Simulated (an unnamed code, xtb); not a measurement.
**C3B+: which of two structures lies lower**

Structure X is a singlet given by its coordinates and structure Y is a triplet given by its coordinates. Both are isolated ions in the gas phase, relaxed with PBE0-D3(BJ)/def2-SVP.

X (Å):

```xyz
4

C     0.4294    0.9268    0.2775
C     0.2550   -0.6832    1.0267
C     0.6674   -0.3466   -0.2787
B    -0.0246    0.6502    1.7021
```

Close contacts (Å): C1–C3 1.41, C1–B4 1.52, C2–C3 1.41, C2–B4 1.52.

Y (Å):

| atom | x (Å) | y (Å) | z (Å) |
| --- | --- | --- | --- |
| C | 0.4219 | 0.7945 | 0.3184 |
| C | 0.2743 | -0.5677 | 0.9523 |
| C | 0.6827 | -0.3688 | -0.3228 |
| B | -0.0517 | 0.6892 | 1.7797 |

Close contacts (Å): C1–C2 1.51, C1–C3 1.35, C1–B4 1.54, C2–C3 1.35, C2–B4 1.54.

Task: Which of the two would you expect CCSD(T)/def2-TZVPP electronic energies to favour?

Result: Structure X; the calculation gives E(Y) − E(X) = +10.9 kcal/mol.

The same difference at several levels:

```json
{"level": "PBE0-D3(BJ)/def2-SVP", "geometry": "PBE0-D3(BJ)/def2-SVP", "E(Y) − E(X) (kcal/mol)": "−28.8", "departure from the last row (kcal/mol)": "−39.6", "job, with rough time for the two": "optimisation, 57 s"}
{"level": "HF/def2-TZVPP", "geometry": "PBE0-D3(BJ)/def2-SVP", "E(Y) − E(X) (kcal/mol)": "−70.6", "departure from the last row (kcal/mol)": "−81.5", "job, with rough time for the two": "part of the CCSD(T) run"}
{"level": "MP2/def2-TZVPP", "geometry": "PBE0-D3(BJ)/def2-SVP", "E(Y) − E(X) (kcal/mol)": "−4.6", "departure from the last row (kcal/mol)": "−15.4", "job, with rough time for the two": "part of the CCSD(T) run"}
{"level": "CCSD(T)/def2-TZVPP", "geometry": "PBE0-D3(BJ)/def2-SVP", "E(Y) − E(X) (kcal/mol)": "+10.9", "departure from the last row (kcal/mol)": "", "job, with rough time for the two": "single point, 2.2 min"}
```

PBE0-D3(BJ)/def2-SVP, HF/def2-TZVPP, MP2/def2-TZVPP put the two in the other order. The largest departure from CCSD(T)/def2-TZVPP is that of HF/def2-TZVPP, 81.5 kcal/mol. The closed-shell reference of X is unstable towards spin breaking, so its energies are less sure. Levels run at GFN2-xTB geometries aren't shown. The triplet state of Y needn't be its ground state.

With harmonic frequencies from PBE0-D3(BJ)/def2-SVP (ideal gas, rigid rotor, one conformer each, 298.15 K, 1 atm): on the last row, ΔE + ΔZPE = +12.8, ΔH = +12.7, ΔG = +12.3 kcal/mol.

The T1 diagnostic of structure X is large, so the coupled-cluster value is less sure. Open shells are spin-unrestricted. The correlated steps freeze 4 core orbitals. ΔG holds the spin degeneracy. Programs: unnamed code; the last row on 1 thread of AMD EPYC (Zen 3) on a shared host.
